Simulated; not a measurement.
Reaction (ligand exchange at the Si–N bond): `O[SiH2]N[SiH2]F` + CH₃SH → `CS[SiH2]O` + `N[SiH2]F`

Program: an electronic-structure code. Geometries: PBE0-D4/def2-TZVP. ΔE: electronic, gas phase. CBS: MP2 limit from def2 TZ/QZ plus the TZ coupled-cluster correction, frozen cores. This one scheme is used for every species. DFT in def2-TZVPP. One conformer a species, not always the lowest.

CCSD(T)/CBS gives +1.3 kcal/mol.

(1) Another level gave -0.5 kcal/mol. Which?
A. revPBE/def2-TZVPP
B. CCSD/def2-TZVPP
C. PBE0-D4/def2-TZVPP
D. B97M-V/def2-TZVPP

(2) What do rigid-rotor, harmonic-oscillator terms from PBE0-D4/def2-TZVP frequencies (298.15 K, 1 bar) make of the CCSD(T)/CBS value? (Estimate.)

Largest T1 diagnostic among the species: 0.012.

## Answers

(1) C. PBE0-D4 -0.5, revPBE -1.5, CCSD/def2-TZVPP 2.6, B97M-V 0.5 kcal/mol.

(2) The calculation gave: ΔZPE = +1.2 kcal/mol, ΔH = +2.6 kcal/mol, ΔS = 4 J/(mol·K), ΔG = +2.3 kcal/mol.

Leaving LDA and LC-ωPBE aside and taking each functional with its dispersion term where it has one, the values, not all of them listed here, spread over 3.5 kcal/mol, from revPBE-D4 to BHLYP-D4. LDA lies +0.7 kcal/mol from PBE without D4. From BLYP to BHLYP (50 % exact exchange), in def2-TZVPP and without D4, ΔE moves by +1.7 kcal/mol.

CCSD(T)/CBS has its own doubt, a few kJ/mol and more with outer-core shells, so smaller differences from it don't rank the levels.

Wall times of runs on species here (6 to 11 atoms): revPBE-D4/def2-TZVPP single point (4 runs), 0.3 to 3.1 s each; PBE0-D4/def2-TZVPP single point (4 runs), 0.35 to 4.5 s each; B97M-V/def2-TZVPP single point (4 runs), 0.9 to 14 s each; PBE0-D4/def2-TZVP vibrational analysis (4 runs), 7.5 s to 3 min each. They ran on 2 to 4 threads of Arm Neoverse V1 or Intel Xeon 6975P-C (where recorded). Some hosts were shared, and the program was a development build.
